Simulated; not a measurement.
Coupled-cluster diagnostics for Sb4⁻.

Geometry of the doublet (PBE0-D4/def2-SVPD):

```xyz
4

Sb   -1.0325    0.6628    2.2016
Sb    1.1136    1.7110   -2.1019
Sb   -0.1705   -2.5135    0.0723
Sb    0.0894    0.1396   -0.1719
```

In the def2 sets Sb takes a core potential; there is no spin–orbit coupling. Correlated methods freeze 16 core orbitals; core or outer-core shells of Sb are correlated, in sets that lack core-valence functions. Another isomer (doublet) lies 2.74 eV lower at PBE0-D4/def2-TZVPD; other spin states weren't run for this one.

Task: Estimate the CCSD(T) correlation energy, the shares of MP2 and (T), T1 and the reference's ⟨S²⟩ for: charge -1, doublet, own geometry in def2-SVPD; and the rough time on 4 threads of Arm Neoverse N1 on a shared host.

Result: 
```json
{"state": "charge -1, doublet, own geometry", "basis": "def2-SVPD", "correlation (eV)": "-13.061", "MP2 share (%)": "86.6", "(T) share (%)": "5.7", "T1": "0.033", "⟨S²⟩ (pure)": "2.53 (0.75)", "wall time": "5.3 min", "remarks": "spin-contaminated"}
```
Customary marks for T1 are 0.02 (closed shells), 0.045 (open shells) and about 0.05 (3d metals). T1 exceeds 0.02 in 1 of 1 rows and 0.045 in 0; the higher it lies, the less the single-reference result can be trusted.
